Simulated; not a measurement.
Task: Method: scalar-relativistic Kohn-Sham, PBEsol, spin-polarised, spherical densities, point nucleus; open shells are filled with parallel spins first (spin-orbit coupling, left out, can overturn this in heavy ions); computed with a radial shooting solver on a logarithmic mesh with Libxc functionals. Each species is in its NIST ground configuration. Rank Hs, Rf, Bh, Db, Sg by radius at which the density is 0.001 e/bohr^3 (bohr), largest first.

Result: Rf 4.96, Db 4.87, Sg 4.77, Bh 4.68, Hs 4.60.

Time and hardware: 10 timed runs behind this took 0.51 to 0.63 s of wall time each (median 0.55 s), on one thread (processor not recorded).
